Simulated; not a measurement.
Program: an electronic-structure code.

Input:

```yaml
crystal:
  periodic: [false, false, false]
  atoms:
    - { symbol: Sn, position_ang: [-0.221385, 0.235079, -0.163462] }
    - { symbol: Cl, position_ang: [-0.247525, 0.368627, 2.17596] }
    - { symbol: Cl, position_ang: [1.957737, 0.30933, -0.984242] }
    - { symbol: O, position_ang: [-1.121249, 1.804101, -0.944518] }
    - { symbol: H, position_ang: [-2.053012, 1.861171, -0.679673] }
    - { symbol: Cl, position_ang: [-1.309441, -1.73186, -0.826821] }
    - { symbol: P, position_ang: [2.008382, -3.210887, 1.453233] }
    - { symbol: H, position_ang: [0.830708, -3.340218, 0.654964] }
    - { symbol: H, position_ang: [2.601627, -2.262705, 0.564702] }
    - { symbol: H, position_ang: [1.432655, -2.195937, 2.277856] }
basis:
  gaussian: { orbitals: def2-SVP }
hamiltonian:
  xc: b3lyp
  dispersion: d4
neb:
  order_check: false
  images: 5
  f_tol: 0.05
  max_iterations: 8
  spring: 50.0
  final_atoms:
    - { symbol: Sn, position_ang: [0.49209468, -0.6997309, -0.46252098] }
    - { symbol: Cl, position_ang: [-0.81203185, -0.81646044, 2.89696783] }
    - { symbol: Cl, position_ang: [1.64224517, 0.24411425, -2.29836641] }
    - { symbol: O, position_ang: [-0.24816702, 0.88756915, 0.53070907] }
    - { symbol: H, position_ang: [-0.83224212, 1.45252172, 0.00240167] }
    - { symbol: Cl, position_ang: [-1.38070793, -1.81402256, -1.36960975] }
    - { symbol: P, position_ang: [2.01395989, -1.97707847, 1.07279134] }
    - { symbol: H, position_ang: [1.05500827, -3.02656685, 1.19721405] }
    - { symbol: H, position_ang: [2.66284293, -2.58184448, -0.05319849] }
  initial_path: idpp
```

Run as:

```bash
$ dft run input.yaml --threads 4 --pin off --max-ram 5120MiB --backend cpu --events-out ev --progress --plain --runs-dir out
```

**Question.** Does this input run?

**Answer.** The input was rejected before any iteration.

```
Error: invalid value for `neb.final_atoms`: lists 9 atoms but crystal.atoms has 10 — the final endpoint must contain the same atoms in the same order
```

Timing: the B3LYP-D4/def2-SVP path search behind this (10 atoms in its input) lasted 0.02 s of wall time on 4 threads of Arm Neoverse V2. The host was shared with other jobs. The program was a development build.
